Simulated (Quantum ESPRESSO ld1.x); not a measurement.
Input (ld1.x (Quantum ESPRESSO 7.5)):

```
 &input
    atom='Li',
    iswitch=1,
    rel=2,
    dft='RXC-VWN',
    config='2p1',
    rel_dist='energy',
    verbosity='high',
    lsmall=.true.,
    prefix='ld1',
    max_out_wfc=37,
    file_charge='ld1.rho',
 /
```

Command: `OMP_NUM_THREADS=1 ld1.x < ld1.in > ld1.out`

Output (excerpt):

```
     Program LD1 v.7.5 starts

     --------------------------- All-electron run ----------------------------

     dirac relativistic calculation

     atomic number is  3.00
     dft =RXC-VWN   lsd =0 sic =0 latt =0  beta=0.20 tr2=1.0E-14
     Exchange-correlation= RXC-VWN
                           (   3   2   0   0   0   0   0)
     mesh =1713 r(mesh) =  99.22477 a.u. xmin = -8.00 dx = 0.00800
     1 Ry =  13.60569312 eV, c = 137.03599908

     n l j   nl                  e(Ry)          e(Ha)          e(eV)
     Spin orbit split results
     2 1 0.5 2P 1( 1.00)      -1.761245069      -0.880622535    -23.9629599
     2 1 1.5 2P 1( 0.00)      -1.761001052      -0.880500526    -23.9596399
     Averaged results
     2 1     2P 1( 1.00)      -1.761082391      -0.880541195    -23.9607466

     final scf error:  1.2E-16 reached in  13 iterations

     Etot =      -2.156731 Ry,      -1.078365 Ha,     -29.343817 eV

     Ekin =       2.117206 Ry,       1.058603 Ha,      28.806052 eV
     Encl =      -4.365409 Ry,      -2.182704 Ha,     -59.394409 eV
     Eh   =       0.527426 Ry,       0.263713 Ha,       7.175990 eV
     Exc  =      -0.435953 Ry,      -0.217977 Ha,      -5.931449 eV
```

Run on one thread of a shared host, so times are rough (Intel(R) Xeon(R) Processor @ 2.60GHz): 0.59 s of CPU time, 0.64 s wall, 13 iterations on 1713 mesh points.
